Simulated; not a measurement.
Reactions of `N[SiH2]C(N)[SiH3]`.

Computed with an electronic-structure code on PBE0-D4/def2-TZVP structures; ΔE is electronic, products minus reactants. CCSD(T)/CBS is the MP2 limit (def2-TZVPP, def2-QZVPP) plus CCSD(T) − MP2 in def2-TZVPP, frozen cores. This one scheme is used for every species. One conformer a species, not always the lowest.

```csv
reaction,HF/CBS(def2) (eV),MP2/CBS(def2) (eV)
`N[SiH2]C(N)[SiH3]` → `NC[SiH3]` + `N[SiH]`,1.37,1.78
`N[SiH2]C(N)[SiH3]` + `BNC` → `BN(C)[SiH3]` + `NC[SiH2]N`,-0.58,-0.47
`N[SiH2]C(N)[SiH3]` + H₂O → `NC([SiH3])[SiH2]O` + NH₃,-0.52,-0.42
`N[SiH2]C(N)[SiH3]` + `C=CS` → `C=CS[SiH2]N` + `NC[SiH3]`,-0.81,-0.77
`N[SiH2]C(N)[SiH3]` + H–F → `N[SiH2]C(F)[SiH3]` + NH₃,0.05,0.39
`N[SiH2]C(N)[SiH3]` + HCl → `NC([SiH3])[SiH2]Cl` + NH₃,-0.53,-0.59
`N[SiH2]C(N)[SiH3]` + `BNC` → `BN(C)[SiH2]N` + `NC[SiH3]`,-0.65,-0.54
`N[SiH2]C(N)[SiH3]` + CH₃NH₂ → `CN[SiH2]N` + `NC[SiH3]`,-0.86,-0.68
`N[SiH2]C(N)[SiH3]` + CH₃OH → `COC(N)[SiH3]` + `N[SiH3]`,0.44,0.67
`N[SiH2]C(N)[SiH3]` + H₂S → `NC([SiH3])S` + `N[SiH3]`,0.34,0.40
```

**Question.** Give the CCSD(T)/CBS values in the same order. (Best estimate.)

**Answer.** The program gave: 1.60, -0.44, -0.43, -0.73, 0.28, -0.55, -0.52, -0.66, 0.61, 0.42 eV.

Largest T1 diagnostic: 0.015, for `N[SiH]`.

Wall times of runs on species here: MP2/def2-QZVPP single point (14 runs), 4.6 to 43 s each. They ran on 2 to 4 threads of various AMD EPYC and Arm Neoverse processors (where recorded), plus one NVIDIA H100 GPU for one of the runs. Some shared hosts and GPUs; development build.
